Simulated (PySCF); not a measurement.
## Adding and removing an electron: AtBr

r²SCAN; PySCF, scalar-relativistic core potentials, basis sets At def2-SVP with ECP60, Br def2-SVP. Neutral (UKS): singlet (closed shell), Re = 2.607 Å, ωe = 234 cm⁻¹, De = 2.02 eV, HOMO -6.54 eV, LUMO -4.64 eV.

AtBr⁺ (UKS): doublet (π ↑), Re = 2.525 Å, ωe = 262 cm⁻¹. The energies at the minima are -2836.44137 hartree for AtBr and -2836.08865 for AtBr⁺.

(1) Work out the adiabatic ionisation energy, without and with harmonic zero-point energies (1 hartree = 27.2114 eV, 1 eV = 8065.5 cm⁻¹), and the change of the bond length.

Spin–orbit coupling is left out, which matters for elements this heavy, above all for dissociation energies. States were picked by a PBE0 search and need not be the measured ground states.

Results:

(1) At r²SCAN: 0.35272 hartree = 9.598 eV between the minima; the zero-point term (262.0 − 234.0)/2 cm⁻¹ = +0.002 eV makes it 9.600 eV. Re changes by -8.2 pm against the neutral. Minus the HOMO energy is 6.54 eV, -3.06 eV from the value between the minima; self-interaction puts the Kohn–Sham level too high, less so with exact exchange. The electron leaves a π orbital, and the shorter bond of the ion fits an antibonding orbital, or a change in how ionic the bond is.
